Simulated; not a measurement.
`[GeH3][S][GeH3]` + `CN[SiH2]F` → `C[N]([GeH3])[SiH2]F` + `[SH][GeH3]` at 500 K and 1 bar (ligand exchange at a Ge–S bond).

Calculated with an electronic-structure code (gas phase, PBE0-D4/def2-TZVP geometries, no zero-point term in ΔE). CCSD(T)/CBS adds triple-zeta CCSD(T) − MP2 to the extrapolated MP2 energy (def2 sets, frozen cores). For Ge outer-core shells are correlated without core-valence functions, which leaves a few kJ/mol of doubt a bond. Scalar relativity is left out up to krypton. One conformer a species, not always the lowest.

```
              species  CCSD(T)/CBS energy (Eh)  H − E (kJ/mol)  S (J/(mol·K))
    `[GeH3][S][GeH3]`              -4553.63258           172.9          419.7
          `CN[SiH2]F`               -485.32263           236.7          372.4
`C[N]([GeH3])[SiH2]F`              -2562.63827           287.2          460.5
         `[SH][GeH3]`              -2476.30083           114.8          326.3
```

H − E and S are ideal-gas, rigid-rotor, harmonic terms from PBE0-D4/def2-TZVP, for one conformer and one mirror image of each species. 1 Eh = 2625.50 kJ/mol, R = 8.31446 J/(mol·K).

Question: By hand: ΔE, ΔH, ΔS and ΔG.

Answer: ΔE = (-2562.63827) + (-2476.30083) − (-4553.63258) − (-485.32263) = 0.01611 Eh = 42.3 kJ/mol. Δ(H − E) = 287.2 + 114.8 − 172.9 − 236.7 = -7.6, so ΔH = 34.7 kJ/mol. ΔS = 460.5 + 326.3 − 419.7 − 372.4 = -5.3 J/(mol·K). ΔG = 34.7 − 500 × (-5.3)/1000 = 37.4 kJ/mol.

Question: By hand: the equilibrium constant, and the temperature at which ΔG would vanish if ΔH and ΔS stayed fixed.

Answer: log₁₀ K = −ΔG/(RT ln 10) = -3.9. ΔH and −TΔS have one sign here, so there is no such temperature. One of them is within its doubt of zero, so this could turn.

The number of gas molecules stays the same, so ΔS is small and ΔH decides. A doubt of 5 kJ/mol in ΔE shifts log₁₀ K by 0.5 here. Other conformers and mirror images would add mixing entropy, several J/(mol·K) or more a flexible species. Modes under 60 cm⁻¹, often nearly free rotors, make the harmonic entropy too high. These are equilibria of isolated gas molecules and say nothing of rates. Largest T1 diagnostic: 0.012 (customary marks: 0.02 for closed shells, 0.045 for open ones).

Wall-clock times of runs on species here (6 to 13 atoms): PBE0-D4/def2-TZVP relaxation (4 runs), 8.5 to 42 s each on 2 to 4 threads, plus one NVIDIA H100 GPU for one of the runs; PBE0-D4/def2-TZVP vibrational analysis (4 runs), 33 s to 3.2 min each on 2 to 4 threads, plus one NVIDIA H100 GPU for one of the runs. They ran on AMD EPYC 7R13 or Arm Neoverse V1 (where recorded). Some hosts and some GPUs were shared, so the times are rough. The program was a development build.
